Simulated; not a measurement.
# Worked example: the barrier

An elementary step of C$_{2}$H$_{10}$OSi, singlet (CH₆Si ([CH3][SiH3]) + CH₄O ([CH3][OH]) → C₂H₈OSi (CO[SiH2]C) + H₂; bonds formed: Si1–O7, H2–H6; bonds broken: Si1–H2, H6–O7). “Start” is the structure reached by relaxing down from the saddle towards the reactants; PBE0-D4/def2-TZVP structures. The saddle:

Si1  (-0.555, 0.043, -0.489)
H2  (-0.412, 1.630, 0.288)
H3  (-0.153, -1.366, -0.868)
H4  (-0.473, 0.737, -1.805)
C5  (-2.259, -0.205, 0.241)
H6  (0.593, 1.141, 0.638)
O7  (0.970, 0.107, 0.579)
C8  (2.276, -0.248, 0.135)
H9  (-2.160, -0.559, 1.271)
H10  (-2.829, 0.725, 0.259)
H11  (-2.807, -0.967, -0.320)
H12  (2.673, 0.514, -0.539)
H13  (2.927, -0.352, 1.003)
H14  (2.208, -1.200, -0.392)
(Å)

Program: an electronic-structure code. Basis: def2-TZVPP and def2-QZVPP. Cores are frozen in the correlated methods.

Energies in eV:

| quantity | saddle | start |
| --- | --- | --- |
| Hartree–Fock, triple zeta (X = 3) | -12118.13496 | -12120.40261 |
| Hartree–Fock, quadruple zeta (X = 4) | -12118.60243 | -12120.86187 |
| MP2 correlation, X = 3 | -21.08851 | -20.39812 |
| MP2 correlation, X = 4 | -22.52421 | -21.82347 |
| CCSD(T) correlation, X = 3 | -23.29591 | -22.68575 |

(1) Work out the barrier at the basis limit: extrapolate Hartree–Fock as E(X) = E∞ + A exp(−7.88 √X) and the MP2 correlation as E(X) = E∞ + B X^−2.97 (the exponents that Neese and Valeev fitted for def2-TZVPP and QZVPP), then add CCSD(T) − MP2 in triple zeta.

T1 diagnostic: at most 0.012.

Answers

(1) Each step is linear, so take the differences first (saddle − start): Hartree–Fock 2.26765 (X = 3) and 2.25944 (X = 4); MP2 correlation -0.69039 and -0.70074; CCSD(T) correlation -0.61016.
Two points give E∞ = E(4) + w [E(4) − E(3)], with w = 1/(exp(7.88 (2 − √3)) − 1) = 0.1377 for Hartree–Fock and w = 1/((4/3)^2.97 − 1) = 0.7407 for the correlation.
Hartree–Fock: 2.25944 + 0.1377 × (-0.00821) = 2.2583 eV.
MP2 correlation: -0.70074 + 0.7407 × (-0.01035) = -0.7084 eV.
CCSD(T) − MP2: -0.61016 − (-0.69039) = 0.0802 eV.
Sum: 2.2583 + (-0.7084) + 0.0802 = 1.6301 eV, or 37.59 kcal/mol. Plain CCSD(T) in triple zeta gives 1.6575 eV, so the larger basis shifts the result by -0.0274 eV.

Labels in which every atom is bracketed show which atoms are joined, not bond orders.

For scale, one of the runs: CCSD(T)/def2-TZVPP, 275 basis functions, launched by `dft run in.yaml --threads 8 --pin off --events-out ev --progress --plain --max-ram 19148MiB`. Time: 32 s of wall clock on 8 CPU threads of an AMD EPYC 9R45; the host was shared. Peak host memory: 7.5 GiB.
